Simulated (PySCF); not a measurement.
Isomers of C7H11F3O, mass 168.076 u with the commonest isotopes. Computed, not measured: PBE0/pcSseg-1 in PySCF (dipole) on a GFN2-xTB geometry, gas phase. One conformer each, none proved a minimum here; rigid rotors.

Task: Order these by dipole moment, largest first.
A. `[CH2:1]=[CH:2][O:3][C@H:4]([CH2:5][CH3:6])[CH2:7][C:8]([F:9])([F:10])[F:11]` with C1–C2–O3–C4 -1°, C2–O3–C4–C5 -159°, O3–C4–C5–C6 69°, O3–C4–C7–C8 -156°
B. `[CH3:1][CH2:2][O:3][C@@H:4]([CH2:5][CH3:6])[C:7]([F:8])=[C:9]([F:10])[F:11]` with C1–C2–O3–C4 173°, C2–O3–C4–C5 163°, O3–C4–C5–C6 60°, O3–C4–C7–F8 157°
C. `[CH2:1]=[C:2]([O:3][C:4]([F:5])([F:6])[F:7])[C:8]([CH3:9])([CH3:10])[CH3:11]` with C1–C2–O3–C4 1°

Result: C (2.78 D), B (1.79 D), A (1.48 D).

Task: Order these by radius of gyration √(Σ m r²/M), smallest first.
A. `[F:1][CH2:2][C@@H:3]1[CH2:4][O:5][CH2:6][C@H:7]([CH:8]([F:9])[F:10])[CH2:11]1` with F1–C2–C3–C4 -176°, C6–C7–C8–F9 62°, C2–C3–C4–O5 180°, C3–C4–O5–C6 61°, C4–O5–C6–C7 -61°, O5–C6–C7–C8 180°
B. `[CH3:1][CH2:2][O:3][C@@H:4]([CH2:5][CH3:6])[C:7]([F:8])=[C:9]([F:10])[F:11]` with C1–C2–O3–C4 173°, C2–O3–C4–C5 163°, O3–C4–C5–C6 60°, O3–C4–C7–F8 157°
C. `[CH2:1]=[CH:2][O:3][C@H:4]([CH2:5][CH3:6])[CH2:7][C:8]([F:9])([F:10])[F:11]` with C1–C2–O3–C4 -1°, C2–O3–C4–C5 -159°, O3–C4–C5–C6 69°, O3–C4–C7–C8 -156°
D. `[CH2:1]=[C:2]([O:3][C:4]([F:5])([F:6])[F:7])[C:8]([CH3:9])([CH3:10])[CH3:11]` with C1–C2–O3–C4 1°
E. `[F:1][C:2]([F:3])([F:4])[CH2:5][CH2:6][C@H:7]1[CH2:8][CH2:9][O:10][CH2:11]1` with C2–C5–C6–C7 177°, C5–C6–C7–C8 68°, C6–C7–C8–C9 148°, C7–C8–C9–O10 -7°, C8–C9–O10–C11 -18°, C9–O10–C11–C7 36°

Result: B (2.280 Å), D (2.308 Å), C (2.376 Å), A (2.491 Å), E (2.783 Å).

Task: Order these by out-of-plane moment Σ m c² = (Ia + Ib − Ic)/2, largest first.
A. `[F:1][C:2]([F:3])([F:4])[CH2:5][CH2:6][C@H:7]1[CH2:8][CH2:9][O:10][CH2:11]1` with C2–C5–C6–C7 177°, C5–C6–C7–C8 68°, C6–C7–C8–C9 148°, C7–C8–C9–O10 -7°, C8–C9–O10–C11 -18°, C9–O10–C11–C7 36°
B. `[CH3:1][CH2:2][O:3][C@@H:4]([CH2:5][CH3:6])[C:7]([F:8])=[C:9]([F:10])[F:11]` with C1–C2–O3–C4 173°, C2–O3–C4–C5 163°, O3–C4–C5–C6 60°, O3–C4–C7–F8 157°
C. `[CH2:1]=[CH:2][O:3][C@H:4]([CH2:5][CH3:6])[CH2:7][C:8]([F:9])([F:10])[F:11]` with C1–C2–O3–C4 -1°, C2–O3–C4–C5 -159°, O3–C4–C5–C6 69°, O3–C4–C7–C8 -156°
D. `[F:1][CH2:2][C@@H:3]1[CH2:4][O:5][CH2:6][C@H:7]([CH:8]([F:9])[F:10])[CH2:11]1` with F1–C2–C3–C4 -176°, C6–C7–C8–F9 62°, C2–C3–C4–O5 180°, C3–C4–O5–C6 61°, C4–O5–C6–C7 -61°, O5–C6–C7–C8 180°
E. `[CH2:1]=[C:2]([O:3][C:4]([F:5])([F:6])[F:7])[C:8]([CH3:9])([CH3:10])[CH3:11]` with C1–C2–O3–C4 1°

Result: B (142.08 u·Å²), E (98.83 u·Å²), C (73.07 u·Å²), A (57.42 u·Å²), D (55.66 u·Å²).

| SMILES | point group | Ia (u·Å²) | Ib (u·Å²) | Ic (u·Å²) | κ | μa (D) | μb (D) | μc (D) |
| --- | --- | --- | --- | --- | --- | --- | --- | --- |
| C=CO[C@H](CC)CC(F)(F)F | C1 | 374.64 | 647.29 | 875.80 | -0.47 | 1.33 | 0.16 | 0.63 |
| C=C(OC(F)(F)F)C(C)(C)C | – | 250.13 | 743.76 | 796.23 | -0.94 | 2.71 | 0.58 | 0.01 |
| FC(F)(F)CC[C@H]1CCOC1 | C1 | 170.79 | 1188.57 | 1244.51 | -0.99 | 0.89 | 1.16 | 0.43 |
| FC[C@@H]1COC[C@H](C(F)F)C1 | C1 | 287.91 | 810.42 | 987.02 | -0.82 | 1.49 | 0.01 | 0.25 |
| CCO[C@@H](CC)C(F)=C(F)F | C1 | 435.76 | 579.97 | 731.58 | -0.23 | 1.50 | 0.58 | 0.77 |

Run times: 5 timed runs behind this (PBE0/pcSseg-1 NMR shielding; inputs of 22 atoms) needed 53 s to 2.2 min of wall time each (median 56 s), on one thread of AMD EPYC or Arm Neoverse V1 (where recorded). Some hosts were shared with other jobs, which can slow a run.
